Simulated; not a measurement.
Trial structure: [GaH3Cl]−, start shape: square planar, trans Cl/H, H/H.

```xyz
5

Ga     0.0000     0.1402     0.0000
H      1.5102     0.1402     0.0000
H      0.0000     1.6503     0.0000
H     -1.5102     0.1402     0.0000
Cl     0.0000    -2.0708     0.0000
```
Charge -1, spin multiplicity 1.

The numbers are results of PBE/def2-TZVPD, restricted, not measurements.

After 11 energy evaluations the energy has fallen by 25.2 kcal/mol and it ends as a complex of GaH3 + Cl (closest contact H2···Cl5 3.1 Å, total charge -1). Against the intended bonding: No longer counted as bonds: Ga1–Cl5 (2.21 → 3.30 Å). The end point (C2v): first-order saddle, 424i cm⁻¹. The lowest imaginary mode moves mainly H3, H2, H4. The symmetry of the start probably held the run here.
Pushed off the saddle, the structure relaxes by a further 38.1 kcal/mol and now the intended bonds are there, in a shape that is tetrahedral. Newly counted as bonds: Ga1–Cl5 (3.30 → 2.34 Å). The end point (C3v): minimum.

Final geometry:
```xyz
5

Ga     0.0000     0.1934     0.0998
H      1.3478     0.2440     0.9843
H      0.0000     1.2398    -1.1277
H     -1.3478     0.2440     0.9843
Cl     0.0000    -1.9210    -0.8979
```

At the first point: Which piece holds the charge is not read from the run. Bonds are judged by distance (1.2 times the sum of covalent radii, 1.32 for bridging hydrogen, 1.5 where pieces are held stiffly; atoms across a flat four-ring of two O, N, S or halogen bridges, and doubly bridged s-block atoms, are not joined).

The first relaxation and Hessian took around 29 core-seconds (rough).
